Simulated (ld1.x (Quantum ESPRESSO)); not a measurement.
Logarithmic derivatives: Pu (Z = 94), TM semilocal

plutonium, norm-conserving Troullier–Martins (semilocal form), made with ld1.x (Quantum ESPRESSO) 7.5 (LDA (PZ), scalar-relativistic). Core [Xe] 4f14 5d10, reference 5f6 6s2 6p6 6d0 7s2 7p0. Waves: 6p (bound): rc 2.15 bohr; 6d (bound, empty): rc 4.05 bohr; 5f (bound): rc 1.30 bohr; 6s (bound): rc 1.80 bohr. Local part: the s channel. Core correction: Bessel-smoothed model core, default radius (core density twice the valence density).

Occupied shells without a wave of their own: 7s. They enter only through the test configuration that unscreens the potential, and ld1.x also counts them in the model core charge.

The phase is arctan(r·u′/u) with u = r·R(r), unwrapped; energies in Ry, scanned from -6 to 5 Ry. A pole is an energy at which the radial function vanishes at the test radius. The pseudo phase is shifted by a multiple of π to meet the all-electron one at the reference energy, and phase errors are pseudo minus all-electron; the curves can meet again beyond the range given. Levels narrower than the energy grid can be missing from the lists of poles.

Problem. For each channel, where are the poles, and over which energies does the pseudopotential scatter like the atom?

Solution.

```
channel  radius (bohr)  reference energy (Ry)  poles, all-electron      poles, pseudo  unbroken range about the reference energy with phases within 0.05 rad  phase error 1 Ry above the reference energy (rad)
      s           4.37                  -3.62    -3.61, 0.24, 3.39  -3.61, 0.18, 3.03                                                             below -0.5                                             -0.000
      p           4.37                  -1.66    -1.64, 1.06, 4.55  -1.64, 1.01, 4.20                                                              below 0.0                                             -0.001
      d           4.37                  -0.11           0.13, 2.45         0.13, 2.45                                                              below 0.9                                             +0.047
      f           4.37                  -0.16    -0.14, 1.72, 4.60  -0.14, 1.72, 4.62                                                        the whole range                                             +0.001
```

ld1.x takes every shell without a wave as core, so the model core holds the 7s electrons as well and exchange and correlation see them twice. This cancels in the reference configuration, but the file is broken for other ones, and its errors say nothing about a proper core correction.

Phases in the s channel:

| E (Ry) | all-electron | pseudo |
| --- | --- | --- |
| -6.00 | 1.474 | 1.474 |
| -5.74 | 1.472 | 1.472 |
| -5.48 | 1.469 | 1.469 |
| -5.22 | 1.466 | 1.466 |
| -4.96 | 1.463 | 1.463 |
| -4.70 | 1.460 | 1.460 |
| -4.44 | 1.456 | 1.456 |
| -4.18 | 1.452 | 1.452 |
| -3.92 | 1.448 | 1.448 |
| -3.66 | 1.440 | 1.440 |
| -3.40 | -1.703 | -1.703 |
| -3.14 | -1.710 | -1.710 |
| -2.88 | -1.717 | -1.717 |
| -2.62 | -1.726 | -1.726 |
| -2.36 | -1.737 | -1.737 |
| -2.10 | -1.750 | -1.750 |
| -1.84 | -1.767 | -1.767 |
| -1.58 | -1.790 | -1.790 |
| -1.32 | -1.823 | -1.824 |
| -1.06 | -1.879 | -1.880 |
| -0.80 | -1.992 | -1.998 |
| -0.54 | -2.378 | -2.426 |
| -0.28 | -4.003 | -4.115 |
| -0.02 | -4.562 | -4.598 |
| 0.24 | -4.713 | -4.738 |
| 0.50 | -4.797 | -4.825 |
| 0.76 | -4.872 | -4.912 |
| 1.02 | -4.971 | -5.050 |
| 1.28 | -5.165 | -5.424 |
| 1.54 | -5.832 | -6.767 |
| 1.80 | -7.148 | -7.471 |
| 2.06 | -7.544 | -7.659 |
| 2.32 | -7.680 | -7.744 |
| 2.58 | -7.749 | -7.795 |
| 2.84 | -7.793 | -7.832 |
| 3.10 | -7.825 | -7.862 |
| 3.36 | -7.851 | -7.891 |
| 3.62 | -7.875 | -7.921 |
| 3.88 | -7.898 | -7.959 |
| 4.14 | -7.923 | -8.014 |
| 4.40 | -7.953 | -8.120 |
| 4.66 | -7.994 | -8.456 |
| 4.92 | -8.061 | -10.040 |

The calculation behind this took 4 s on one thread (processor not recorded).
